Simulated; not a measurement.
Values are calculated unless marked as measured or tabulated.
All-electron atom: Pu50+ in [Kr] 4d8. Code: a radial shooting solver on a logarithmic mesh with Libxc functionals. Model: scalar-relativistic Kohn-Sham, PBEsol, spin-polarised, spherical densities, finite nucleus; open shells are filled with parallel spins first (spin-orbit coupling, left out, can overturn this in heavy ions); Fermi nuclear charge, rms radius 5.8948 fm.

Unscreened Slater integrals over Kohn-Sham orbitals (hartree). They are taken over the spin-up orbitals. Empty in this configuration: 5s.

F0(4d,4d): 2.9410
F2(4d,4d): 1.4952
F4(4d,4d): 1.0192
F0(4d,4p): 2.9325
F2(4d,4p): 1.4972
G1(4d,4p): 1.8585
G3(4d,4p): 1.1922
F0(4d,4s): 3.0094
G2(4d,4s): 1.4979
F0(4d,5s): 2.0945
G2(4d,5s): 0.24696
F0(4p,4p): 2.9332
F2(4p,4p): 1.5221
F0(4p,4s): 3.0077
G1(4p,4s): 2.0095
F0(4p,5s): 2.0935
G1(4p,5s): 0.22025
F0(4s,4s): 3.0920
F0(4s,5s): 2.1183
G0(4s,5s): 0.16121
F0(5s,5s): 1.7735

Derived for the open shells (J is the average intra-shell exchange parameter used in DFT+U). 4d: Racah B = F2/49 - 5 F4/441 = 0.01896 hartree, C = 35 F4/441 = 0.08089 hartree, C/B = 4.27, F4/F2 = 0.682, J = (F2 + F4)/14 = 0.1796 hartree.

Timing: the run behind this took 0.18 s of wall time on one thread (processor not recorded).
